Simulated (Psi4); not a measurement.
The Psi4 input:
```
memory 2 GB

molecule {
0 1
  I    -0.00000000   -0.00000000   -1.33192124
  I     0.00000000    0.00000000    1.33192124
}

set basis def2-svpd

energy('wb97x')
print_variables()
```

What dipole moment does WB97X/def2-SVPD (Psi4 1.11) give?

0.00 D

What is the computed total energy (WB97X/def2-SVPD)?

-595.4893 Eh

What number of basis functions does WB97X/def2-SVPD give?

70

Give the nuclear repulsion energy at the level WB97X/def2-SVPD.

124.1574 Eh
